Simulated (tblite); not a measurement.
Species: C8H13Br.
Atom-mapped SMILES: `[CH2:1]=[C:2]=[CH:3][C@@H:4]([CH2:5][Br:6])[CH2:7][CH2:8][CH3:9]` (hydrogens: H10, H11 on C1; H12 on C3; H13 on C4; H14, H15 on C5; H16, H17 on C7; H18, H19 on C8; H20, H21, H22 on C9)

Computed with GFN2-xTB (tblite), gas phase: L-BFGS steps from a force-field or distance-geometry start until the largest atomic force falls under 0.01 eV/Å.

At the end of the run (lengths in Å): C7–H16 1.094, C4–C5 1.525, C9–H21 1.087, C4–H13 1.095, C4–C7 1.531, C3–C4 1.510, C5–H14 1.090, C4–C5–Br6 112.2°, C3–C4–C5 107.2°, C4–C7–C8 112.1°, C1–C2–C3 178.6°, C2–C3–C4–C5 111°, C3–C4–C5–Br6 -173°, C3–C4–C7–C8 64°, H13–C4–C5–Br6 -55°, H14–C5–C4–C3 -54°.

Question: These geometries were met on the way; a selection of coordinates is given. Order them by energy above the end point, lowest first.
A. C7–H16 1.095, C4–C5 1.527, C9–H21 1.088, C4–H13 1.097, C4–C7 1.532, C3–C4 1.510, C5–H14 1.090, C4–C5–Br6 111.7°, C3–C4–C5 108.4°, C4–C7–C8 112.6°, C1–C2–C3 179.2°, C2–C3–C4–C5 111°, C3–C4–C5–Br6 -165°, C3–C4–C7–C8 65°, H13–C4–C5–Br6 -47°, H14–C5–C4–C3 -47°
B. C7–H16 1.095, C4–C5 1.526, C9–H21 1.088, C4–H13 1.095, C4–C7 1.531, C3–C4 1.509, C5–H14 1.090, C4–C5–Br6 111.6°, C3–C4–C5 108.3°, C4–C7–C8 112.1°, C1–C2–C3 178.4°, C2–C3–C4–C5 110°, C3–C4–C5–Br6 -166°, C3–C4–C7–C8 65°, H13–C4–C5–Br6 -48°, H14–C5–C4–C3 -48°
C. C7–H16 1.093, C4–C5 1.530, C9–H21 1.086, C4–H13 1.101, C4–C7 1.542, C3–C4 1.514, C5–H14 1.091, C4–C5–Br6 111.5°, C3–C4–C5 108.4°, C4–C7–C8 113.0°, C1–C2–C3 179.2°, C2–C3–C4–C5 111°, C3–C4–C5–Br6 -163°, C3–C4–C7–C8 64°, H13–C4–C5–Br6 -45°, H14–C5–C4–C3 -46°
D. C7–H16 1.114, C4–C5 1.544, C9–H21 1.104, C4–H13 1.079, C4–C7 1.544, C3–C4 1.522, C5–H14 1.102, C4–C5–Br6 110.8°, C3–C4–C5 107.6°, C4–C7–C8 112.8°, C1–C2–C3 178.5°, C2–C3–C4–C5 113°, C3–C4–C5–Br6 -163°, C3–C4–C7–C8 65°, H13–C4–C5–Br6 -44°, H14–C5–C4–C3 -47°
E. C7–H16 1.095, C4–C5 1.526, C9–H21 1.088, C4–H13 1.090, C4–C7 1.534, C3–C4 1.507, C5–H14 1.090, C4–C5–Br6 111.9°, C3–C4–C5 108.5°, C4–C7–C8 113.3°, C1–C2–C3 179.4°, C2–C3–C4–C5 111°, C3–C4–C5–Br6 -163°, C3–C4–C7–C8 64°, H13–C4–C5–Br6 -46°, H14–C5–C4–C3 -45°

Answer: B (0.007 eV), A (0.014 eV), E (0.027 eV), C (0.047 eV), D (0.087 eV).

| step | E above end (eV) | rms distance from the end, all atoms (Å) | largest force (eV/Å) | rms shift of all bonds from the end (Å) |
| --- | --- | --- | --- | --- |
| 16 | 0.007 | 0.059 | 0.043 | 0.001 |
| 9 | 0.014 | 0.068 | 0.090 | 0.001 |
| 5 | 0.027 | 0.076 | 0.181 | 0.002 |
| 2 | 0.047 | 0.082 | 0.453 | 0.004 |
| 0 | 0.087 | 0.085 | 1.003 | 0.010 |

Rows stand in the order of the answer.

Time and hardware: the GFN2-xTB geometry optimisation behind this (22 atoms in its input) took 0.45 s (wall time) on one thread of Arm Neoverse V2, with a peak memory of 0.18 GiB. The host was shared with other jobs, which can slow a run.
